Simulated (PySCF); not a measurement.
Isomers of CH11NSi3. Theory: PySCF 2.14.0, density-fitted response routines, TDDFT CAM-B3LYP/def2-SVPD, vertical, gas phase, core orbitals frozen in the response. Geometries: GFN2-xTB; one conformer of each isolated species. Triplets are in the Tamm–Dancoff approximation.

A. `[SiH3][SiH2]CN[SiH3]`
B. `C[Si@H]([SiH3])N[SiH3]`
C. `[Si@H](C)([SiH2][SiH3])N`
D. `C[SiH2][SiH2]N[SiH3]`

Lowest singlet levels (six at most, fewer where fewer were computed) with oscillator strengths:

1. 5.98 eV (f 0.005); 6.30 eV (f 0.042); 6.82 eV (f 0.078); 6.98 eV (f 0.128); 7.20 eV (f 0.012); 7.25 eV (f 0.020); T1 5.60 eV
2. 5.59 eV (f 0.005); 6.41 eV (f 0.035); 6.57 eV (f 0.004); 6.95 eV (f 0.035); 7.01 eV (f 0.006); 7.04 eV (f 0.066); T1 5.33 eV
3. 5.94 eV (f 0.005); 6.46 eV (f 0.015); 7.04 eV (f 0.014); 7.42 eV (f 0.023); 7.48 eV (f 0.021); 7.55 eV (f 0.053); T1 5.58 eV
4. 5.66 eV (f 0.002); 6.69 eV (f 0.012); 6.86 eV (f 0.028); 7.17 eV (f 0.027); 7.40 eV (f 0.028); 7.44 eV (f 0.014); T1 5.31 eV

Question: Match each spectrum to its molecule.

Answer: 1 = C, 2 = A, 3 = B, 4 = D.
- A: S1 at 5.59 eV, HOMO→LUMO (87%); Löwdin shares by element: HOMO nitrogen 50%, silicon 15% or more, carbon 15% (atoms not listed hold the other 20%); LUMO silicon 43%, carbon 11% (atoms not listed hold the other 47%); HOMO -8.05 and LUMO 0.77 eV.
- B: S1 at 5.94 eV, HOMO→LUMO (95%); Löwdin shares by element: HOMO nitrogen 48%, silicon 21% or more, hydrogen 8% or more (atoms not listed hold the other 23%); LUMO silicon 48%, hydrogen 10% or more (atoms not listed hold the other 43%); HOMO -8.54 and LUMO 0.76 eV.
- C: S1 at 5.98 eV, HOMO→LUMO (56%), HOMO→LUMO+1 (33%); Löwdin shares by element: HOMO nitrogen 47%, silicon 27% or more, hydrogen 11% or more (atoms not listed hold the other 15%); LUMO silicon 60%, hydrogen 7% or more (atoms not listed hold the other 33%); HOMO -8.63 and LUMO 0.58 eV.
- D: S1 at 5.66 eV, HOMO→LUMO (92%); Löwdin shares by element: HOMO nitrogen 48%, silicon 22% or more, hydrogen 9% or more (atoms not listed hold the other 21%); LUMO silicon 47%, nitrogen 7% (atoms not listed hold the other 46%); HOMO -8.56 and LUMO 0.37 eV.
B and C have S1 within 0.04 eV of each other; their strongest listed levels stand at 7.55 eV (f 0.053) and 6.98 eV (f 0.128).
A and D have S1 within 0.08 eV of each other; their strongest listed levels stand at 7.04 eV (f 0.066) and 7.40 eV (f 0.028).

Without π bonds the low states are Rydberg-like; a valence basis with one diffuse set may place them up to an eV too high.

Cost: 4 timed runs behind this (TDDFT CAM-B3LYP/def2-SVPD; inputs of 16 atoms) needed 36 to 76 s of wall time each, on one thread of Arm Neoverse N1 or Arm Neoverse V2. The hosts were shared with other jobs.
